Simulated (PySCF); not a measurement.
Level of theory: TPSSh-D3(BJ)/def2-TZVP // B3LYP-D3(BJ)/def2-SVP in PySCF. Isolated molecules, 0 K electronic values unless said otherwise. One relaxed conformer stands for a flexible species; it need not be the lowest. Excitations are Tamm–Dancoff values on a coarser integration grid. The basis has no diffuse functions, so Rydberg states are missing or too high.

Reference species (SMILES): `c1nccc(-c2ncccc2)c1` (N–C–C–C torsion 1°) (neutral, multiplicity 1).

```
Item                      Value
----------------------  -------
S1 oscillator strength    0.001
S1 excitation (TDA)     3.96 eV
HOMO–LUMO gap           4.37 eV
```

Changed species: `c1cc(-c2ccncc2)ccn1` (C–C–C–C torsion 34°) (2 ring CH replaced by N; the reference has 2 ring CH replaced by N).

Task: What does the change do to the S1 oscillator strength, S1 excitation (TDA) and HOMO–LUMO gap?

Result: the S1 oscillator strength stays essentially unchanged; the S1 excitation (TDA) goes up by 0.16 eV, to 4.12 eV; the HOMO–LUMO gap rises by 0.16 eV, to 4.53 eV.
